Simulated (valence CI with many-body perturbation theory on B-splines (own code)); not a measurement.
**Sg LXXV: calculated level list**

Level of theory: configuration interaction combined with many-body perturbation theory (CI+MBPT): four valence electrons over a frozen Dirac-Fock core [Ar] 3d10, radial functions for each j: 11 s, 11 p, 9 d, 7 f, 5 g, 2 h, 1 i, with the one-electron correlation potential Σ1, the two-electron term Σ2, the three-electron term Σ3, Breit, model QED; selected CI, second order for the rest (own B-spline code, finite nucleus).

The last digits are not significant, and no measured levels were compared; by estimate large intervals hold to a few tenths of a per cent, small ones and those within an open d or f shell to about a per cent.

Levels 46 to 75 of 75, with energies above the lowest level, (4s^2 4p1/2^2) J=0. "Leading %" is the weight of the configuration and term that name the level; weights of strongly mixed levels are sums over their largest components and can fall short. In the jj column 3d3/2^4 stands for four electrons in 3d with j = 3/2. Lifetimes count E1, E2, E3, M1 and M2 decay at the calculated energies, and are blank where another channel may lead or the interval is too uncertain; long ones can be off by a factor of two.

```tsv
No.	Configuration	Term	J	E (Ry)	Leading %	Lifetime	Leading jj	Second component
46	4s4p²4d	¹F	3	136.12	25	49.9 fs	4s 4p1/2 4p3/2 4d3/2 (99 %)	20 % 4s4p²4d ³G
47	4s4p²4d	³D	1	136.23	22	48.0 fs	4s 4p1/2 4p3/2 4d3/2 (99 %)	15 % 4s4p²4d ³P
48	4s4p²4d	³D	2	136.42	30	38.1 fs	4s 4p1/2 4p3/2 4d3/2 (95 %)	18 % 4s4p²4d ⁵P
49	4s4p²4d	³D	1	136.51	37	48.4 fs	4s 4p1/2 4p3/2 4d3/2 (99 %)	22 % 4s4p²4d ⁵P
50	4s4p²4d	³G	3	136.52	26	48.8 fs	4s 4p1/2 4p3/2 4d3/2 (98 %)	17 % 4s4p²4d ³F
51	4s4p²4d	³D	1	138.11	37	24.7 fs	4s 4p1/2 4p3/2 4d3/2 (98 %)	26 % 4s4p²4d ¹P
52	4s4p²4d	³F	2	138.28	31	25.1 fs	4s 4p1/2 4p3/2 4d3/2 (90 %)	18 % 4s4p²4d ¹D
53	4s4p²4d	³P	0	138.44	68	27.7 fs	4s 4p1/2 4p3/2 4d3/2 (84 %)	16 % 4s4p²4d ¹S
54	4s4p²4d	⁵D	4	142.77	46	9.97 ps	4s 4p1/2 4p3/2 4d5/2 (100 %)	34 % 4s4p²4d ⁵F
55	4s²4d²	³F	2	143.41	62	20.9 fs	4s^2 4d3/2^2 (89 %)	24 % 4s²4d² ¹D
56	4s4p²4d	³G	5	144.04	64	21.9 ps	4s 4p1/2 4p3/2 4d5/2 (99 %)	36 % 4s4p²4d ⁵F
57	4s4p²4d	³P	2	144.11	35	278 fs	4s 4p1/2 4p3/2 4d5/2 (98 %)	17 % 4s4p²4d ⁵P
58	4s²4d²	³P	0	144.57	57	20.4 fs	4s^2 4d3/2^2 (90 %)	32 % 4s²4d² ¹S
59	4s4p²4d	³F	3	144.76	40	402 fs	4s 4p1/2 4p3/2 4d5/2 (98 %)	27 % 4s4p²4d ⁵P
60	4s4p²4d	³D	3	145.28	62	238 fs	4s 4p1/2 4p3/2 4d5/2 (98 %)	10 % 4s4p²4d ⁵D
61	4s4p²4d	³P	1	145.42	33	463 fs	4s 4p1/2 4p3/2 4d5/2 (98 %)	29 % 4s4p²4d ³D
62	4s4p²4d	³F	4	145.59	39	311 fs	4s 4p1/2 4p3/2 4d5/2 (96 %)	37 % 4s4p²4d ¹G
63	4s4p²4d	¹D	2	145.73	34	197 fs	4s 4p1/2 4p3/2 4d5/2 (96 %)	16 % 4s4p²4d ³F
64	4s4p²4d	³D	3	146.10	42	61.3 fs	4s 4p1/2 4p3/2 4d5/2 (98 %)	26 % 4s4p²4d ³F
65	4s4p²4d	³F	4	146.33	58	97.8 fs	4s 4p1/2 4p3/2 4d5/2 (95 %)	24 % 4s4p²4d ³G
66	4s4p²4d	³D	1	146.47	37	133 fs	4s 4p1/2 4p3/2 4d5/2 (97 %)	24 % 4s4p²4d ¹P
67	4s4p²4d	³S	1	147.22	29	136 fs	4s 4p1/2 4p3/2 4d5/2 (97 %)	16 % 4s4p²4d ³D
68	4s4p²4d	³P	0	147.25	52	253 fs	4s 4p1/2 4p3/2 4d5/2 (95 %)	42 % 4s4p²4d ¹S
69	4s4p²4d	³D	2	147.38	39	76.6 fs	4s 4p1/2 4p3/2 4d5/2 (95 %)	26 % 4s4p²4d ¹D
70	4s4p²4d	¹F	3	147.50	45	73.5 fs	4s 4p1/2 4p3/2 4d5/2 (95 %)	26 % 4s4p²4d ³F
71	4s4p²4d	³P	2	147.71	43	59.2 fs	4s 4p1/2 4p3/2 4d5/2 (96 %)	17 % 4s4p²4d ³F
72	4p³4d	³D°	2	150.04	29	165 fs	4p1/2^2 4p3/2 4d3/2 (92 %)	18 % 4p³4d ³F°
73	4p³4d	³P°	0	150.48	61	135 fs	4p1/2^2 4p3/2 4d3/2 (93 %)	22 % 4p³4d ⁵D°
74	4p³4d	³D°	1	150.81	35	111 fs	4p1/2^2 4p3/2 4d3/2 (96 %)	27 % 4p³4d ³P°
75	4p³4d	³F°	3	150.91	27	85.2 fs	4p1/2^2 4p3/2 4d3/2 (96 %)	22 % 4p³4d ³G°
```

Run time: the calculation behind this took 3 min of wall time on one thread of Arm Neoverse V2. The host was shared with other jobs.
